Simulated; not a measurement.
La IV, configuration [Kr] 4d8 5s2 5p6 4f2 (not the ground configuration).

Calculated with a radial shooting solver on a logarithmic mesh with Libxc functionals: scalar-relativistic Kohn-Sham, LDA (Slater exchange, Perdew-Wang correlation), spin-polarised, spherical densities, finite nucleus; open shells are filled with parallel spins first (spin-orbit coupling, left out, can overturn this in heavy ions); Fermi nuclear charge, rms radius 4.855 fm.

Energy parts (Ry):
part                       energy
total                 -16955.8164
kinetic                17930.3967
electron-nucleus      -40928.9862
Hartree                 6433.8496
exchange-correlation    -391.0765

Orbitals (lengths in bohr, moments of r in powers of bohr; <r^-3> diverges for s and p1/2; r(90%) holds 90 % of the orbital's charge):
orbital  occ.  eigenvalue (Ry)  <r^-3>  r(90%)      <r^4>
1s up       1        -2847.761       -  0.0452  1.923e-06
1s down     1        -2847.758       -  0.0452  1.923e-06
2s up       1        -455.7574       -   0.166  0.0003192
2s down     1        -455.6909       -   0.166  0.0003191
2p up       3        -409.0183    7481   0.153  0.0002326
2p down     3        -408.9643    7482   0.153  0.0002326
3s up       1        -99.27872       -   0.419    0.01312
3s down     1        -99.19357       -   0.419    0.01309
3p up       3        -84.35119    1486   0.424    0.01368
3p down     3        -84.26338    1487   0.424    0.01364
3d up       5        -62.87562   204.5   0.406    0.01142
3d down     5        -62.78208   204.7   0.406    0.01137
4s up       1        -21.81167       -   0.936     0.3338
4s down     1        -21.52197       -   0.937     0.3347
4p up       3        -16.92703   322.9    1.00     0.4353
4p down     3        -16.63981   322.6    1.00     0.4380
4d up       5         -9.84577   36.62    1.14     0.7167
4d down     3         -9.56857   36.45    1.14     0.7316
5s up       1         -4.69399       -    2.16      9.488
5s down     1         -4.58852       -    2.19      9.916
5p up       3         -3.40615   52.89    2.49      16.43
5p down     3         -3.32846   50.80    2.52      17.30
4f up       2         -2.37720   4.326    1.72      4.089
4f down     0         -2.16037   4.138    1.81      5.060
5d up       0         -1.77397   3.881    3.42      57.98
5d down     0         -1.73766   3.696    3.48      61.81
6s up       0         -1.51676       -    4.72      217.2
6s down     0         -1.49894       -    4.76      225.2
6p up       0         -1.17415   11.21    5.52      403.7
6p down     0         -1.16062   10.98    5.57      419.6
5f up       0         -0.68357  0.2396    6.80      882.7
5f down     0         -0.67438  0.2567    6.92      946.9

The highest occupied level is 4f up at -32.343 eV. The spin density at the nucleus is -0.201 e/bohr^3 (1s -0.400, 2s -2.272, 3s -2.975, 4s -0.184, 5s 5.631). Spin moment in Bohr magnetons: 4. The density falls to 0.001 e/bohr^3 at r = 3.48 bohr.

Time and hardware: the run behind this took 0.26 s of wall time on one thread (processor not recorded).
